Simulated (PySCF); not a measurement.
# Po: excitation energy

Po [Xe] 4f14 5d10 6s2 6p4 (3P) → Po [Xe] 4f14 5d10 6s2 6p3 7s1 (5S), as a difference of total energies. Calculation: PySCF 2.14, in aug-cc-pwCVDZ-PP with ECP60MDF (6s5p4d1f, 48 functions); a scalar-relativistic core potential. Correlated levels: valence: 5s2 5p6 5d10 frozen; valence and next inner shell: nothing frozen outside the core potential. The calculations carry no spin-orbit coupling.

```csv
method,excitation energy (cm⁻¹)
UHF,33110
LDA,38622
PBE,37366
PBE0,37880
r2SCAN,38739
HSE06,37978
wB97M-V,39099
r2SCANh,38727
B3LYP,39518
MP2 (valence),34250
SCS-MP2 (valence),35405
MP2 (valence and next inner shell),33967
SCS-MP2 (valence and next inner shell),34868
```

Spin-orbit coupling is strong in these open shells (close to jj coupling). The scalar numbers leave it out and a first-order estimate fails, so it can dominate the gap to the real levels.

The promoted electron is Rydberg-like, and one or two diffuse shells describe it only roughly, which tends to raise the upper state.
